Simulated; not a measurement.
`O=C1C[SiH]1[SiH3]` + `[AlH2][SeH]` → `[AlH2][Se][SiH3]` + `O=C1C[SiH2]1` at 500 K and 1 bar (cleavage of the Si–Si bond).

Computed with an electronic-structure code on PBE0-D4/def2-TZVP structures; ΔE is electronic, products minus reactants. CCSD(T)/CBS is the MP2 limit (def2-TZVPP, def2-QZVPP) plus CCSD(T) − MP2 in def2-TZVPP, frozen cores. For Se outer-core shells are correlated without core-valence functions, which leaves a few kJ/mol of doubt a bond. Scalar relativity is left out up to krypton.

| species | CCSD(T)/CBS energy (Eh) | H − E (kJ/mol) | S (J/(mol·K)) |
| --- | --- | --- | --- |
| `O=C1C[SiH]1[SiH3]` | -732.96220 | 227.6 | 440.3 |
| `[AlH2][SeH]` | -2644.54675 | 84.4 | 318.1 |
| `[AlH2][Se][SiH3]` | -2934.85173 | 147.2 | 401.9 |
| `O=C1C[SiH2]1` | -442.67700 | 165.9 | 353.0 |

H − E and S are ideal-gas, rigid-rotor, harmonic terms from PBE0-D4/def2-TZVP, for one conformer and one mirror image of each species. 1 Eh = 2625.50 kJ/mol, R = 8.31446 J/(mol·K).

Question: By hand: ΔE, ΔH, ΔS and ΔG.

Answer: ΔE = (-2934.85173) + (-442.67700) − (-732.96220) − (-2644.54675) = -0.01978 Eh = -51.9 kJ/mol. Δ(H − E) = 147.2 + 165.9 − 227.6 − 84.4 = 1.1, so ΔH = -50.8 kJ/mol. ΔS = 401.9 + 353.0 − 440.3 − 318.1 = -3.5 J/(mol·K). ΔG = -50.8 − 500 × (-3.5)/1000 = -49.0 kJ/mol.

Question: By hand: the equilibrium constant, and the temperature at which ΔG would vanish if ΔH and ΔS stayed fixed.

Answer: log₁₀ K = −ΔG/(RT ln 10) = 5.1. ΔG = 0 at ΔH/ΔS = 14514 K, far beyond where these terms or the molecules hold.

The number of gas molecules stays the same, so ΔS is small and ΔH decides. A doubt of 5 kJ/mol in ΔE shifts log₁₀ K by 0.5 here. Other conformers and mirror images would add mixing entropy, several J/(mol·K) or more a flexible species. Modes under 60 cm⁻¹, often nearly free rotors, make the harmonic entropy too high. These are equilibria of isolated gas molecules and say nothing of rates. Largest T1 diagnostic: 0.017 (customary marks: 0.02 for closed shells, 0.045 for open ones).

Wall-clock times of runs on species here (5 to 11 atoms): PBE0-D4/def2-TZVPP single point (4 runs), 1.4 to 4.4 s each; MP2/def2-QZVPP single point (4 runs), 6.5 to 25 s each; PBE0-D4/def2-TZVP relaxation (4 runs), 8 to 78 s each; CCSD(T)/def2-TZVPP single point (4 runs), 9.5 s to 2.2 min each; PBE0-D4/def2-TZVP vibrational analysis (4 runs), 34 s to 2.8 min each. They ran on 2 to 4 threads of Arm Neoverse V1 or Arm Neoverse V2 (where recorded). Some hosts were shared, so the times are rough. The program was a development build.
